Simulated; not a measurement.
Reactions of trimethylsilanol (`C[Si](C)(C)O`).

Isolated molecules relaxed with PBE0-D4/def2-TZVP; ΔE leaves out vibrations. CCSD(T)/CBS is the MP2 limit (def2-TZVPP, def2-QZVPP) plus CCSD(T) − MP2 in def2-TZVPP, frozen cores. This one scheme is used for every species. Functionals use def2-TZVPP. For Ge outer-core shells are correlated without core-valence functions, which leaves a few kJ/mol of doubt a bond. Scalar relativity is left out up to krypton. Each species was taken in one conformer, which may not be the lowest.

```tsv
reaction	CCSD(T)/CBS(def2) (kcal/mol)
`C[Si](C)(C)O` + HCl → `C[Si](C)(C)Cl` + H₂O	-4.0
`C[Si](C)(C)O` + `[CH3][Ge]([NH2])([F])[Cl]` → `C[Si](C)(N)O` + `[CH3][Ge]([CH3])([F])[Cl]`	-10.7
`C[Si](C)(C)O` + `CC(C)(C)[N]([GeH3])C(C)(C)C` → `CC(C)(C)[N]([GeH3])[Si](C)(C)C` + `CC(C)(C)O`	1.8
`C[Si](C)(C)O` + `[CH3][Ge]([F])([F])[Cl]` → `C[Si](C)(C)F` + `[CH3][Ge]([OH])([F])[Cl]`	-7.4
`C[Si](C)(C)O` + H₂ → `C[SiH](C)C` + H₂O	?
`C[Si](C)(C)O` + `FB(S)O[SiH3]` → `C[Si](C)(O)[SiH3]` + `COB(F)S`	?
`C[Si](C)(C)O` + `[SiH3]N([SiH2]Cl)[SiH2]Cl` → `C[Si](C)(O)[SiH3]` + `CN([SiH2]Cl)[SiH2]Cl`	33.6
```

(1) Fill in the missing values. (Estimate.)

Largest T1 diagnostic: 0.013, for `FB(S)O[SiH3]`.

## Answers

(1) Computed: `C[Si](C)(C)O` + H₂ → `C[SiH](C)C` + H₂O: +19.4 kcal/mol; `C[Si](C)(C)O` + `FB(S)O[SiH3]` → `C[Si](C)(O)[SiH3]` + `COB(F)S`: +46.8 kcal/mol.

Wall times of runs on species here: PBE0-D4/def2-TZVP vibrational analysis (11 runs), 0.15 s to 5 min each. They ran on 2 to 4 threads of various AMD EPYC and Arm Neoverse processors (where recorded), plus one NVIDIA H100 GPU for 2 of the runs. Some shared hosts and GPUs; development build.
